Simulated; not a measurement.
Values are calculated unless marked as measured or tabulated.
Species: Bk V. Configuration: [Rn] 5f7.

Level of theory: Dirac Kohn-Sham, BLYP, spin-unpolarised, spherical densities, point nucleus; open shells fill j = l - 1/2 first (a radial shooting solver on a logarithmic mesh with Libxc functionals).

Energy parts (eV):
part                       energy
total                  -876960.50
kinetic                1112326.44
electron-nucleus      -2295082.13
Hartree                 320192.24
exchange-correlation    -14397.05

Orbitals (lengths in bohr, moments of r in powers of bohr; <r^-3> diverges for s and p1/2; r(90%) holds 90 % of the orbital's charge):
orbital  occ.  eigenvalue (eV)  r(90%)  <r^-3>  small-component weight
1s1/2       2        -132065.5  0.0234       -                1.45e-01
2s1/2       2        -25207.61  0.0826       -                3.45e-02
2p1/2       2        -24337.95  0.0712       -                3.46e-02
2p3/2       4        -19334.33  0.0857   42910                2.86e-02
3s1/2       2        -6502.545   0.201       -                1.19e-02
3p1/2       2        -6109.339   0.193       -                1.19e-02
3p3/2       4        -4940.265   0.220   10890                1.01e-02
3d3/2       4        -4335.115   0.196    1950                9.99e-03
3d5/2       6        -4105.769   0.203    1452                9.56e-03
4s1/2       2        -1740.006   0.420       -                4.42e-03
4p1/2       2        -1560.547   0.422       -                4.31e-03
4p3/2       4        -1247.600   0.475    2961                3.62e-03
4d3/2       4        -967.4462   0.478   503.0                3.41e-03
4d5/2       6        -911.1008   0.494   363.8                3.25e-03
4f5/2       6        -542.0981   0.491   92.82                2.91e-03
4f7/2       8        -526.7667   0.499   86.24                2.84e-03
5s1/2       2        -429.7023   0.847       -                1.50e-03
5p1/2       2        -357.3318   0.883       -                1.40e-03
5p3/2       4        -278.3460   0.996   744.0                1.15e-03
5d3/2       4        -173.1618    1.12   107.5                9.39e-04
5d5/2       6        -161.3527    1.16   76.47                8.84e-04
5f5/2       6         -47.5679    1.73   10.63                4.80e-04
5f7/2       1         -45.8932    1.78   9.655                4.61e-04
6s1/2       2         -96.6051    1.84       -                3.82e-04
6p1/2       2         -74.4981    2.04       -                3.14e-04
6p3/2       4         -60.6013    2.35   126.1                2.38e-04
6d3/2       0         -35.2002    3.15   11.76                1.34e-04
6d5/2       0         -33.9238    3.26   8.282                1.25e-04
7s1/2       0         -33.1408    3.97       -                8.91e-05

The highest occupied level is 5f7/2 at -45.893 eV. Summed over all electrons, <r^2> = 45.85 bohr^2, which gives a Langevin (diamagnetic) susceptibility term of -36.3 x 10^-6 cm^3/mol.

Timing: the calculation behind this needed 0.31 s on one thread (processor not recorded).
